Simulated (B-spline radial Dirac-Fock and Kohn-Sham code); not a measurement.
Form factor and incoherent scattering function of Fm⁸⁹⁺

System: the Fm⁸⁹⁺ ion, [Ne] 3s1.

Model: relativistic Hartree-Fock (Dirac-Fock) wave functions, averaged over the configuration. Program: an atomic code on a B-spline grid. f₀ is the Fourier transform of the spherical electron density, S the Waller-Hartree incoherent function, and s = sin θ/λ.

```
s (Å⁻¹)      f₀      S
      0  11.000  0.000
    0.1  10.997  0.004
   0.12  10.996  0.006
   0.14  10.994  0.008
   0.16  10.993  0.011
   0.19  10.990  0.016
   0.23  10.985  0.023
   0.27  10.979  0.031
   0.33  10.969  0.047
   0.39  10.957  0.065
   0.46  10.940  0.090
   0.55  10.914  0.128
   0.66  10.877  0.183
   0.78  10.829  0.253
   0.93  10.758  0.353
    1.1  10.665  0.483
   1.31  10.532  0.663
   1.56  10.350  0.898
   1.86  10.102  1.202
   2.21   9.780  1.571
   2.64   9.350  2.026
   3.14   8.822  2.546
   3.73   8.189  3.138
```

f₀ starts at the number of electrons, 11. The sum of ⟨r²⟩ over the electrons is 0.03893 bohr².

Values without a named source are computed, but for edge energies of neutral atoms, which are taken from tables.
